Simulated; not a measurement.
System: AlSOH5, charge 0, singlet. AlSOH5 (SMILES S.[OH][AlH2]).
B3LYP-D3(BJ)/def2-TZVP minimum from the program:
```
Al
O 1 1.7219
H 2 0.9578 1 122.14
H 1 1.5812 2 115.05 3 -162.27
H 1 1.5861 4 121.77 2 -157.76
S 1 2.6314 4 96.87 5 -104.01
H 6 1.3440 1 92.73 4 -56.95
H 6 1.3449 7 93.16 1 -99.79
```

Atomisation energy term by term, kcal/mol (programs: the program). Open shells are spin-unrestricted; no spin-orbit coupling. Cores are frozen in correlated methods. Rows without X2C or -DK are non-relativistic. CBS(X,Y): correlation extrapolated as X^-3, Hartree-Fock from the larger set. A bracket is a step between two methods taken in the basis named. 'core' is core correlation in cc-pwCVTZ (1s frozen past Ne), 'X2C' scalar relativity in cc-pVTZ-DK, both at CCSD(T). Where a partner has so few electrons that a lower coupled-cluster level is exact, that level stands in.

```
term                                       basis  kcal/mol
------------------  ----------------------------  --------
Hartree-Fock                         cc-pV(Q+d)Z    402.81
CCSD correlation    CBS(cc-pV(T+d)Z,cc-pV(Q+d)Z)    151.79
(T)                 CBS(cc-pV(T+d)Z,cc-pV(Q+d)Z)      7.90
CCSDT(Q) - CCSD(T)                   cc-pV(D+d)Z      0.58
core correlation                       cc-pwCVTZ      0.10
scalar relativity                X2C, cc-pVTZ-DK     -1.17
sum: De                                              562.0
```
